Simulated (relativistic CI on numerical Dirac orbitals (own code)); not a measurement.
Radial parameters of Th⁷⁶⁺

Method of calculation: Dirac-Coulomb-Breit CI, orbitals from a KLI potential per configuration, model QED (radiative potential, 1s self-energy scaled to tabulated hydrogen-like ionisation energies), unscaled Slater integrals (own radial code, finite nucleus).

Slater integrals F^k, G^k are unscaled and averaged over j, outside the closed core [Ne]; ζ comes from projecting the Hamiltonian with its Breit term on Σ l·s of the shell.

- 3s2 3p2: F^2(3p,3p) = 679690, ζ(3p) = 5.0496e+06 cm⁻¹; <r>(3p) = 0.1415, <r^2>(3p) = 0.02333 (bohr units).
- 3s2 3p 3d: ζ(3p) = 5.0479e+06, F^2(3p,3d) = 690530, G^1(3p,3d) = 714380, G^3(3p,3d) = 482210, ζ(3d) = 647850 cm⁻¹; <r>(3p) = 0.1416, <r^2>(3p) = 0.02335, <r>(3d) = 0.1269, <r^2>(3d) = 0.01856 (bohr units).
- 3s 3p3: F^2(3p,3p) = 679560, G^1(3s,3p) = 875320, ζ(3p) = 5.0499e+06 cm⁻¹; <r>(3s) = 0.1417, <r^2>(3s) = 0.02306, <r>(3p) = 0.1415, <r^2>(3p) = 0.02334 (bohr units).

Averages of the first 10 configurations, taken without configuration mixing, which lowers the lowest level and can move excited configurations by several eV; other configurations of the list can lie among them:

```csv
Configuration,Parity,States,Average energy above the lowest level (eV)
3s2 3p2,even,15,1248.6
3s2 3p 3d,odd,60,1976.1
3s 3p3,odd,40,2118.5
3s2 3d2,even,45,2715.2
3p4,even,15,3018.8
3s 3p2 3d,even,300,2832.8
3p2 3d2,even,675,4432.6
3s 3p 3d2,odd,540,3558.7
3p3 3d,odd,200,3719.9
3s2 3d 4s,even,20,6247.9
```

Run time: the run behind this took 0.47 s (wall time) on one thread (processor not recorded).
